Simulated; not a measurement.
The gradient vanishes at this geometry of [BH4]−.

```xyz
5

B      0.0000     0.0000     0.6615
H      0.9665     0.0000    -0.1654
H      0.0000     0.9665    -0.1654
H     -0.9665     0.0000    -0.1654
H      0.0000    -0.9665    -0.1654
```
Charge -1, spin multiplicity 1.

**Question.** Is this stationary point a minimum or a saddle point for frozen-core CCSD(T)/def2-TZVPD, restricted? Give the evidence from the Hessian.

**Answer.** Saddle of order 3, 930i, 930i, 207i cm⁻¹. Vibrational wavenumbers (cm⁻¹): 930i, 930i, 207i, 887, 1071, 2109, 2209, 2209, 2329. The lowest imaginary mode moves mainly H3, H5, H4, H2. Stepping along it and relaxing lowers the energy by 104.5 kcal/mol: the bonds are kept, in a shape that is tetrahedral (that point against this one: sorted bond angles differing by up to 44°), and the point group is then Td (minimum).
